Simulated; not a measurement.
Results of a calculation; reference values are marked as such.
All-electron atom: the berkelium ion Bk63+ in [Ar] 3d10 4s2 4p4 (the NIST ground configuration).

Level of theory: Dirac Kohn-Sham, LB94 model potential, spin-unpolarised, spherical densities, finite nucleus; open shells fill j = l - 1/2 first; Fermi nuclear charge, rms radius 5.82 fm (estimated from 0.836 A^(1/3) + 0.57 fm) (a radial shooting solver on a logarithmic mesh with Libxc functionals).

Energy parts (Ry):
| part | energy |
|---|---|
| kinetic | 74479.8591 |
| electron-nucleus | -140822.8657 |
| Hartree | 9462.9045 |
(The LB94 potential has no energy functional, so no total or exchange-correlation energy is given.)

Orbitals (lengths in bohr, moments of r in powers of bohr; <r^-3> diverges for s and p1/2):
orbital  occ.  eigenvalue (Ry)      <r>  <r^-3>      <r^2>       <r^4>
1s1/2       2        -9996.234  0.01259       -  0.0002243   1.465e-07
2s1/2       2        -2137.466  0.05187       -   0.003261  0.00001915
2p1/2       2        -2079.378  0.04160       -   0.002211  0.00001070
2p3/2       4        -1708.503  0.05249   43300   0.003359  0.00002216
3s1/2       2        -748.5348   0.1337       -    0.02059   0.0006396
3p1/2       2        -722.0902   0.1249       -    0.01830   0.0005308
3p3/2       4        -632.5019   0.1432   11450    0.02382   0.0008749
3d3/2       4        -591.5589   0.1228    2058    0.01761   0.0005334
3d5/2       6        -573.6457   0.1281    1534    0.01904   0.0006127
4s1/2       2        -364.2902   0.2663       -    0.08011    0.008936
4p1/2       2        -352.5668   0.2605       -    0.07730    0.008478
4p3/2       2        -321.4940   0.2870    4140    0.09349     0.01226
4d3/2       0        -303.9126   0.2723   754.4    0.08515     0.01057
4d5/2       0        -297.5835   0.2794   552.5    0.08941     0.01160
5s1/2       0        -215.9874   0.4466       -     0.2238     0.06710

The highest occupied level is 4p3/2 at -4374.1 eV. Summed over all electrons, <r^2> = 0.8844 bohr^2, which gives a Langevin (diamagnetic) susceptibility term of -0.7 x 10^-6 cm^3/mol. The electron density at the nucleus is 9.477e+06 e/bohr^3. For comparison, the ionisation energy in NIST's Atomic Spectra Database is 4365 eV (theoretical). In exact Kohn-Sham theory the highest level is minus the ionisation energy, but local and semilocal functionals leave it too shallow, through self-interaction and a potential that decays too fast; potentials with the right tail come closer.

Beside tabulated values, note that spin-unpolarised runs miss the spin-polarisation part of the exchange energy of open shells.

Timing: the calculation behind this took 0.12 s on one thread (processor not recorded).
